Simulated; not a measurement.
CH4FGaO2 (`[OH][Ga]([OH])[CH2]F`) at its PBE0-D4/def2-TZVP geometry, where that method's forces vanish. The species carries charge 0 and has multiplicity 1.

```xyz
9

O    -0.7940   -0.4559    1.8370
Ga   -0.3717   -0.4000    0.1050
O    -1.2093   -1.6066   -0.8986
C     0.9121    0.8747   -0.6937
F     1.4335    1.6954    0.3010
H    -0.3357    0.1983    2.3691
H    -1.8060   -2.1656   -0.3950
H     1.7409    0.3527   -1.1799
H     0.4303    1.5070   -1.4449
```

Question: What forces (eV/Å) does ωB97M-V/def2-TZVPP give on these atoms? (An estimate is asked.)

Answer: the program gave:
```
O1   0.036  0.054  0.060
Ga2  0.094  0.100 -0.049
O3  -0.064 -0.068  0.024
C4  -0.126 -0.215 -0.306
F5   0.096  0.161  0.222
H6  -0.035 -0.039  0.002
H7   0.021  0.010 -0.055
H8  -0.082  0.062  0.036
H9   0.060 -0.065  0.065
```

Wall-clock times of runs on this molecule (9 atoms): PBE0-D4/def2-TZVPP single point, 2.4 s; PBE0-D4/def2-TZVP relaxation, 20 s. They ran on 4 threads of Arm Neoverse V2. The hosts were shared, so the times are rough. The program was a development build.
